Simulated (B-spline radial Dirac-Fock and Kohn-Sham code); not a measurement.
These are calculated numbers from a radial finite-basis atomic code; the model is Dirac-Fock (average of configuration) total-energy differences with a finite nucleus, the Breit interaction including its frequency dependence, and self-energy and vacuum-polarisation corrections. Free neutral atoms up to Cf, the lines Kα1, Kβ1, Lα1, Lβ1, Lβ2, Lγ1, Lℓ and Mα1 where both subshells are closed (so no Lα of most 3d metals and no Mα of most lanthanides); Na, Y were not searched.

Q: K Kβ1 is computed at 3590.3 eV. Which of the searched lines of other elements lie within 62 eV and could overlap it in an energy-dispersive spectrum?

A: Sb Lα1 at 3605.5 eV (+15); Bk Mα1 at 3631.7 eV (+41); Xe Lℓ at 3635.7 eV (+45); Cm Mα1 at 3537.7 eV (-53); Cd Lβ2 at 3529.9 eV (-60).
